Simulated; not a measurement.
Species: Am LXXXIV. Configuration: [Ne] 3s2.

Method: non-relativistic Kohn-Sham, TPSS, spin-polarised, spherical densities, point nucleus; meta-GGA in the generalised Kohn-Sham scheme; relativity is left out, which matters for an element this heavy; computed with a radial shooting solver on a logarithmic mesh with Libxc functionals.

Energy parts (eV):
total: -491731.15
kinetic: 491717.16
electron-nucleus: -1009584.32
Hartree: 30791.74
exchange-correlation: -4655.73

Orbitals (lengths in bohr, moments of r in powers of bohr; <r^-3> diverges for s and p1/2):
| orbital | occ. | eigenvalue (eV) | <r^-3> |
|---|---|---|---|
| 1s | 2 | -115589.1 | - |
| 2s | 2 | -26451.66 | - |
| 2p | 6 | -25969.34 | 31950 |
| 3s | 2 | -11264.67 | - |

The highest occupied level is 3s at -11264.7 eV. The density falls to 0.001 e/bohr^3 at r = 0.43 bohr. For comparison, the ionisation energy in NIST's Atomic Spectra Database is 13000 eV (theoretical). In exact Kohn-Sham theory the highest level is minus the ionisation energy; the functional's error, spin-orbit coupling or QED terms that a run lacks, the filling of open shells and the uncertainty of a tabulated value can all part the two. Summed over all electrons, <r^2> = 0.08510 bohr^2, which gives a Langevin (diamagnetic) susceptibility term of -0.0674 x 10^-6 cm^3/mol.

The calculation behind this took 0.07 s on one thread (processor not recorded).
